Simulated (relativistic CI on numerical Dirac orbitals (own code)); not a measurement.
## Calculated levels, Ts LXIII

Calculated at this level of theory: Dirac-Coulomb-Breit CI, separate exchange-only KLI orbitals for each configuration, QED by a radiative potential, unscaled Slater integrals (own radial code, finite nucleus).

Configuration list (outside the closed core [Ar] 3d10): 4s2 4p6 4d10 4f9, 4s2 4p6 4d9 4f10, 4s2 4p5 4d10 4f10, 4s2 4p6 4d10 4f7 5s2, 4s 4p6 4d10 4f10, 4p6 4d10 4f11, 4p6 4d10 4f10 5s, 4p6 4d10 4f9 5s2. Levels of other configurations are missing.

| No. | Configuration | Term | J | E (cm⁻¹) | % | Next component (%) | jj configuration (%) |
| --- | --- | --- | --- | --- | --- | --- | --- |
| 41 | 4s2 4p6 4d10 4f9 | 2I° | 11/2 | 668220 | 30 | 27 2H° | 4f5/2^5 4f7/2^4 (95) |
| 42 | 4s2 4p6 4d10 4f9 | 2I° | 13/2 | 678990 | 46 | 29 4I° | 4f5/2^5 4f7/2^4 (98) |
| 43 | 4s2 4p6 4d10 4f9 | 2P° | 3/2 | 692292 | 25 | 19 4D° | 4f5/2^5 4f7/2^4 (92) |
| 44 | 4s2 4p6 4d10 4f9 | 2P° | 1/2 | 710590 | 57 | 41 4D° | 4f5/2^5 4f7/2^4 (95) |
| 45 | 4s2 4p6 4d10 4f9 | 2G° | 7/2 | 725453 | 47 | 21 4F° | 4f5/2^5 4f7/2^4 (94) |
| 46 | 4s2 4p6 4d10 4f9 | 2H° | 9/2 | 729684 | 44 | 24 2G° | 4f5/2^5 4f7/2^4 (96) |
| 47 | 4s2 4p6 4d10 4f9 | 6H° | 11/2 | 794739 | 55 | 18 4G° | 4f5/2^4 4f7/2^5 (97) |
| 48 | 4s2 4p6 4d10 4f9 | 4M° | 15/2 | 814000 | 26 | 25 6H° | 4f5/2^4 4f7/2^5 (98) |
| 49 | 4s2 4p6 4d10 4f9 | 6F° | 9/2 | 816333 | 37 | 22 6H° | 4f5/2^4 4f7/2^5 (97) |
| 50 | 4s2 4p6 4d10 4f9 | 6H° | 13/2 | 823625 | 37 | 17 4K° | 4f5/2^4 4f7/2^5 (96) |
| 51 | 4s2 4p6 4d10 4f9 | 6F° | 7/2 | 828433 | 33 | 25 2F° | 4f5/2^4 4f7/2^5 (97) |
| 52 | 4s2 4p6 4d10 4f9 | 4F° | 5/2 | 835650 | 31 | 24 6F° | 4f5/2^4 4f7/2^5 (97) |
| 53 | 4s2 4p6 4d10 4f9 | 4K° | 17/2 | 836704 | 43 | 41 4M° | 4f5/2^4 4f7/2^5 (100) |
| 54 | 4s2 4p6 4d10 4f9 | 4M° | 19/2 | 838542 | 70 | 15 2M° | 4f5/2^4 4f7/2^5 (99) |
| 55 | 4s2 4p6 4d10 4f9 | 6F° | 3/2 | 843179 | 48 | 24 2P° | 4f5/2^4 4f7/2^5 (97) |
| 56 | 4s2 4p6 4d10 4f9 | 2F° | 5/2 | 845445 | 53 | 19 4F° | 4f5/2^5 4f7/2^4 (90) |
| 57 | 4s2 4p6 4d10 4f9 | 2O° | 21/2 | 862040 | 43 | 42 4M° | 4f5/2^4 4f7/2^5 (99) |
| 58 | 4s2 4p6 4d10 4f9 | 4K° | 15/2 | 867189 | 46 | 19 4L° | 4f5/2^4 4f7/2^5 (99) |
| 59 | 4s2 4p6 4d10 4f9 | 4P° | 1/2 | 868477 | 72 | 20 6F° | 4f5/2^4 4f7/2^5 (98) |
| 60 | 4s2 4p6 4d10 4f9 | 4L° | 19/2 | 869134 | 37 | 31 2M° | 4f5/2^4 4f7/2^5 (100) |
| 61 | 4s2 4p6 4d10 4f9 | 6F° | 11/2 | 875175 | 26 | 22 2H° | 4f5/2^4 4f7/2^5 (95) |
| 62 | 4s2 4p6 4d10 4f9 | 4D° | 7/2 | 877057 | 30 | 27 6P° | 4f5/2^4 4f7/2^5 (97) |
| 63 | 4s2 4p6 4d10 4f9 | 4I° | 9/2 | 877991 | 29 | 24 4G° | 4f5/2^4 4f7/2^5 (97) |
| 64 | 4s2 4p6 4d10 4f9 | 6P° | 5/2 | 878773 | 23 | 19 6H° | 4f5/2^4 4f7/2^5 (96) |
| 65 | 4s2 4p6 4d10 4f9 | 4H° | 13/2 | 880652 | 27 | 23 2K° | 4f5/2^4 4f7/2^5 (98) |
| 66 | 4s2 4p6 4d10 4f9 | 2L° | 17/2 | 891142 | 43 | 35 2M° | 4f5/2^4 4f7/2^5 (98) |
| 67 | 4s2 4p6 4d10 4f9 | 4G° | 11/2 | 896669 | 25 | 21 4K° | 4f5/2^4 4f7/2^5 (98) |
| 68 | 4s2 4p6 4d10 4f9 | 2O° | 23/2 | 900979 | 100 |  | 4f5/2^4 4f7/2^5 (100) |
| 69 | 4s2 4p6 4d10 4f9 | 6P° | 3/2 | 903170 | 42 | 25 2D° | 4f5/2^4 4f7/2^5 (99) |
| 70 | 4s2 4p6 4d10 4f9 | 4H° | 7/2 | 905338 | 35 | 32 4F° | 4f5/2^4 4f7/2^5 (97) |
| 71 | 4s2 4p6 4d10 4f9 | 4F° | 9/2 | 908355 | 33 | 21 4I° | 4f5/2^4 4f7/2^5 (98) |
| 72 | 4s2 4p6 4d10 4f9 | 4I° | 11/2 | 909179 | 30 | 30 2H° | 4f5/2^4 4f7/2^5 (98) |
| 73 | 4s2 4p6 4d10 4f9 | 4G° | 5/2 | 910299 | 34 | 23 4F° | 4f5/2^4 4f7/2^5 (95) |
| 74 | 4s2 4p6 4d10 4f9 | 2L° | 15/2 | 910906 | 32 | 29 4I° | 4f5/2^4 4f7/2^5 (99) |
| 75 | 4s2 4p6 4d10 4f9 | 4I° | 13/2 | 939677 | 33 | 29 2I° | 4f5/2^4 4f7/2^5 (97) |
| 76 | 4s2 4p6 4d10 4f9 | 2F° | 7/2 | 943352 | 31 | 28 4G° | 4f5/2^4 4f7/2^5 (96) |
| 77 | 4s2 4p6 4d10 4f9 | 4I° | 11/2 | 944045 | 28 | 18 4H° | 4f5/2^4 4f7/2^5 (98) |
| 78 | 4s2 4p6 4d10 4f9 | 4I° | 9/2 | 945449 | 25 | 24 2G° | 4f5/2^4 4f7/2^5 (97) |
| 79 | 4s2 4p6 4d10 4f9 | 2L° | 17/2 | 945557 | 58 | 21 4K° | 4f5/2^4 4f7/2^5 (98) |
| 80 | 4s2 4p6 4d10 4f9 | 4F° | 5/2 | 946210 | 24 | 21 2F° | 4f5/2^4 4f7/2^5 (98) |
| 81 | 4s2 4p6 4d10 4f9 | 4H° | 13/2 | 946621 | 51 | 14 2K° | 4f5/2^4 4f7/2^5 (98) |
| 82 | 4s2 4p6 4d10 4f9 | 2K° | 15/2 | 951328 | 34 | 26 4K° | 4f5/2^4 4f7/2^5 (97) |
| 83 | 4s2 4p6 4d10 4f9 | 2G° | 7/2 | 954248 | 44 | 19 4H° | 4f5/2^4 4f7/2^5 (96) |
| 84 | 4s2 4p6 4d10 4f9 | 2P° | 3/2 | 956171 | 35 | 34 4F° | 4f5/2^4 4f7/2^5 (98) |
| 85 | 4s2 4p6 4d10 4f9 | 2I° | 11/2 | 959356 | 39 | 29 2H° | 4f5/2^4 4f7/2^5 (96) |

Energies count from the lowest computed level; ° marks odd parity. Filled j subshells are mostly left out of the jj labels.

The mean weight of the leading LS term, summed over parents, in these 45 levels is 40 %, and that of the leading jj configuration (from the same eigenvectors) 97 %, so jj coupling describes them better and the LS labels are nominal.

At this charge energies of transitions that change n are usually good to better than 1 %, and those within a shell (Δn = 0) to a few per cent.

LS names give the leading component of a level, which can be under half, so a name can repeat, a term be missing and a line seem to break the LS rules.

The run behind this needed 1.3 s (wall time) on one thread (processor not recorded).
